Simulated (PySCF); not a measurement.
C2H3Cl2FSi, SMILES C=C(Cl)[Si@@H](F)Cl. Atoms are numbered in the order given.

```xyz
9

C     -2.0322     0.1670    -1.0057
C     -1.0610    -0.3188    -0.2269
Cl    -1.4153    -1.2517     1.2203
Si     0.7579    -0.0967    -0.5621
F      0.8760     0.7073    -1.9675
Cl     1.6174     1.0470     0.9167
H     -1.7661     0.7392    -1.8987
H     -3.0922     0.0146    -0.7831
H      1.4883    -1.3739    -0.6749
```

Coordinates come from a B3LYP-D3(BJ)/def2-SVP optimisation. The structure was generated by enumeration; whether it is a known compound was not checked. Other conformers were not sampled.

Computed with PBE0/def2-TZVP (PySCF).

ESP charges are fitted to the potential on shells at 1.4 to 2.0 van der Waals radii. Atomic charges (e):

```
atom  ESP fit    IAO  meta-Löwdin  Mulliken
----  -------  -----  -----------  --------
C1      -0.28  -0.28        -0.22     -0.28
C2      -0.04  -0.32        -0.24     -0.04
Cl3     -0.06  -0.03        -0.05     -0.10
Si4         …   1.25         1.09      0.63
F5      -0.18  -0.53        -0.50     -0.31
Cl6         …  -0.30        -0.28     -0.22
H7          …   0.18         0.15      0.17
H8          …   0.17         0.14      0.16
H9          …  -0.13        -0.10     -0.01
```

Q: Some entries are withheld; supply them. (The exact figures need the calculation; the answer reports its results.)

A: 
- Si4, ESP fit: 0.29
- Cl6, ESP fit: -0.10
- H7, ESP fit: 0.18
- H8, ESP fit: 0.17
- H9, ESP fit: 0.02

Computed Mayer and Wiberg (Löwdin basis) orders of the bonds:
| bond | Mayer | Wiberg |
|---|---|---|
| C1–C2 | 1.86 | 2.15 |
| C2–Cl3 | 1.02 | 1.64 |
| C2–Si4 | 0.97 | 1.08 |
| Si4–F5 | 1.10 | 1.68 |
| Si4–Cl6 | 1.19 | 1.84 |
| C1–H7 | 0.93 | 0.87 |
| C1–H8 | 0.94 | 0.88 |
| Si4–H9 | 0.94 | 0.91 |
